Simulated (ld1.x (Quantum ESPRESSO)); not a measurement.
Building the ultrasoft potential for zirconium (LDA (PZ), scalar-relativistic).

| Item | Value |
| --- | --- |
| Element | Zr |
| Generator | ld1.x (Quantum ESPRESSO) 7.5 |
| Type | ultrasoft |
| Functional | LDA (PZ) |
| Relativity | scalar-relativistic |
| Frozen core | [Ar] 3d10 |
| Valence charge | 12 |
| Reference configuration | 4s2 4p6 4d2 5s0 5p0 (charge +2) |
| Partial waves | 4s (bound): rcut 1.65, rcutus 1.90 bohr; 5s (bound, empty): rcut 1.65, rcutus 1.90 bohr; 4p (bound): rcut 1.75, rcutus 2.05 bohr; 5p (bound, empty): rcut 1.75, rcutus 2.05 bohr; 4d (bound): rcut 2.10, rcutus 2.30 bohr; 4d channel at 1.25 Ry: rcut 2.10, rcutus 2.30 bohr |
| Local potential | all-electron potential smoothed inside 1.80 bohr (lloc = -1) |
| Core correction | Bessel-smoothed model core, default radius (core density twice the valence density) |
| Augmentation charge | PSQ, inside the norm-conserving radii |

All-electron outer shells of the reference configuration (LDA (PZ), scalar-relativistic, ld1.x):

| shell | level (eV) | outermost node (bohr) | outermost maximum (bohr) |
| --- | --- | --- | --- |
| 3d | -189.62 | – | 0.35 |
| 4s | -69.10 | 0.55 | 1.08 |
| 4p | -47.05 | 0.56 | 1.17 |
| 4d | -17.51 | 0.58 | 1.57 |
| 5s | -16.27 | 1.45 | 2.82 |
| 5p | -11.75 | 1.65 | 3.36 |

Problem. Does the generator finish with these settings?

Solution. Yes, a potential is produced and its reference levels are reproduced.

Problem. Is the overlap operator S = 1 + Σ q|β⟩⟨β| positive definite (Bessel basis up to 400 Ry)?

Solution. No: its lowest eigenvalue is -164.815, in the d channel, so the generalised eigenproblem breaks down once the basis is large enough.

Problem. Tests: 4s2 4p6 4d2 5s2 5p0; 4s2 4p6 4d2 5s1 5p0; 4s2 4p6 4d1 5s0 5p0; 4s1 4p6 4d2 5s2 5p0; 4s2 4p6 4d1 5s2 5p1; 4s2 4p6 4d1 5s2 5p0; 4s2 4p6 4d2 5s1.5 5p0. Which has the largest error in its energy relative to the reference configuration, and how large is it?

Solution. 4s2 4p6 4d1 5s0 5p0, with -55 meV (all-electron minus pseudo) on +22.82 eV.

The ghost test of this file was not conclusive. Its overlap operator is not positive definite in a basis up to 400 Ry (lowest eigenvalue s -0.02, p -0.14, d -164.82), so the file is unfit for use: the generalised eigenproblem breaks down once the basis is large enough, and its test numbers describe a broken file.

Cost: the run behind this took 3.9 s of wall time on one thread (processor not recorded).
